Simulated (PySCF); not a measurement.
Finite-field polarisability of H- (hydrogen, charge -1)

1s2, closed-shell 1S. All numbers are calculated (PySCF 2.14, the non-relativistic Hamiltonian (point nucleus), in aug-cc-pV5Z). Frozen: nothing. Energy changes in a uniform field (μhartree):

| axis | F (au) | HF | MP2 | CCSD | CCSD(T) |
| --- | --- | --- | --- | --- | --- |
| x | 0.0023 | -102.061 | -108.305 | -124.901 | -124.901 |
| x | 0.0046 | -408.181 | -433.062 | -499.345 | -499.345 |

Derive α along x at CCSD(T) from the two fields.

With ΔE = −αF²/2 − γF⁴/24, α = −(16 ΔE(F) − ΔE(2F))/(6F²) = 47.23 bohr³.

And the mean polarisability at each level?

HF 38.59, MP2 40.95, CCSD 47.23, CCSD(T) 47.23 bohr³.

The polarisability of an anion needs two sets of diffuse s and p functions; this basis lacks them, so these values show the method and not the converged property.
